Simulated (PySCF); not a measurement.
Isomers of C8H9OP, mass 152.039 u with the commonest isotopes. The calculation used PBE0/pcSseg-1 in PySCF (dipole) on a GFN2-xTB geometry, gas phase. One conformer each, none proved a minimum here; rigid rotors.

Question: Order these by rotational constant B, largest first.
A. `[CH3:1][C:2](=[O:3])[c:4]1[cH:5][c:6]([CH3:7])[cH:8][cH:9][p:10]1` with C1–C2–C4–C5 180°
B. `[CH3:1][C:2](=[O:3])[c:4]1[cH:5][p:6][cH:7][c:8]([CH3:9])[cH:10]1` with C1–C2–C4–C5 5°
C. `[CH3:1][c:2]1[cH:3][p:4][c:5]([CH3:6])[c:7]([CH:8]=[O:9])[cH:10]1` with C5–C7–C8–O9 180°
D. `[CH:1]#[C:2][P:3]([CH2:4][CH3:5])[c:6]1[cH:7][cH:8][o:9][cH:10]1` with C2–P3–C4–C5 73°, C2–P3–C6–C7 175°
E. `[CH2:1]=[P:2][c:3]1[cH:4][cH:5][c:6]([O:7][CH3:8])[cH:9][cH:10]1` with C1–P2–C3–C4 43°, C5–C6–O7–C8 1°
F. `[CH3:1][c:2]1[cH:3][p:4][cH:5][c:6]([CH3:7])[c:8]1[CH:9]=[O:10]` with C6–C8–C9–O10 3°
G. `[O:1]=[P@@H:2]1[CH2:3][C@@H:4]1[c:5]1[cH:6][cH:7][cH:8][cH:9][cH:10]1` with C3–C4–C5–C6 -39°

Answer: C (1127 MHz), F (1048 MHz), A (927.0 MHz), B (884.1 MHz), D (786.5 MHz), G (723.5 MHz), E (563.3 MHz).

Question: Order these by dipole moment, largest first.
A. `[CH3:1][C:2](=[O:3])[c:4]1[cH:5][p:6][cH:7][c:8]([CH3:9])[cH:10]1` with C1–C2–C4–C5 5°
B. `[O:1]=[PH:2]1[CH2:3][c:4]2[cH:5][cH:6][cH:7][cH:8][c:9]2[CH2:10]1` with O1–P2–C3–C4 154°, P2–C3–C4–C5 159°, C8–C9–C10–P2 -159°, O1–P2–C10–C9 -154°
C. `[CH3:1][c:2]1[cH:3][p:4][cH:5][c:6]([CH3:7])[c:8]1[CH:9]=[O:10]` with C6–C8–C9–O10 3°
D. `[CH3:1][c:2]1[cH:3][p:4][c:5]([CH3:6])[c:7]([CH:8]=[O:9])[cH:10]1` with C5–C7–C8–O9 180°
E. `[O:1]=[P@@H:2]1[CH2:3][C@@H:4]1[c:5]1[cH:6][cH:7][cH:8][cH:9][cH:10]1` with C3–C4–C5–C6 -39°
F. `[CH3:1][C:2](=[O:3])[c:4]1[cH:5][c:6]([CH3:7])[cH:8][cH:9][p:10]1` with C1–C2–C4–C5 180°

Answer: B (4.05 D), E (3.58 D), F (2.90 D), C (1.91 D), D (1.57 D), A (1.19 D).

Question: Order these by rotational constant C, smallest first.
A. `[CH3:1][C:2](=[O:3])[c:4]1[cH:5][p:6][cH:7][c:8]([CH3:9])[cH:10]1` with C1–C2–C4–C5 5°
B. `[CH3:1][C:2](=[O:3])[c:4]1[cH:5][c:6]([CH3:7])[cH:8][cH:9][p:10]1` with C1–C2–C4–C5 180°
C. `[CH2:1]=[P:2][c:3]1[cH:4][cH:5][c:6]([O:7][CH3:8])[cH:9][cH:10]1` with C1–P2–C3–C4 43°, C5–C6–O7–C8 1°
D. `[O:1]=[P@@H:2]1[CH2:3][C@@H:4]1[c:5]1[cH:6][cH:7][cH:8][cH:9][cH:10]1` with C3–C4–C5–C6 -39°

Answer: C (500.5 MHz), A (592.3 MHz), B (622.9 MHz), D (642.0 MHz).

```
                   SMILES  point group  Ia (u·Å²)  Ib (u·Å²)  Ic (u·Å²)      κ  μa (D)  μb (D)  μc (D)
        CC(=O)c1cc(C)ccp1            –     272.38     545.19     811.31  -0.51    2.56    1.35    0.05
          C=Pc1ccc(OC)cc1           C1     136.95     897.18    1009.72  -0.96    2.11    1.85    0.24
O=[P@@H]1C[C@@H]1c1ccccc1           C1     184.65     698.55     787.25  -0.92    0.05    3.47    0.89
        Cc1cpc(C)c(C=O)c1            –     364.82     448.25     806.80   0.32    1.30    0.89    0.06
        CC(=O)c1cpcc(C)c1            –     288.47     571.66     853.27  -0.50    1.02    0.59    0.13
          C#CP(CC)c1ccoc1           C1     251.22     642.58     807.22  -0.77    0.16    0.57    1.08
          Cc1cpcc(C)c1C=O      near Cs     300.94     482.01     776.64  -0.23    1.22    1.47    0.04
       O=[PH]1Cc2ccccc2C1           Cs     154.90     649.78     781.23  -0.90    3.98    0.00    0.74
```

Run times: 8 timed runs behind this (PBE0/pcSseg-1 NMR shielding; inputs of 19 atoms) needed 32 to 73 s of wall time each (median 46 s), on one thread of Arm Neoverse V1 or Intel Xeon Platinum 8488C (where recorded). Some hosts were shared with other jobs, which can slow a run.
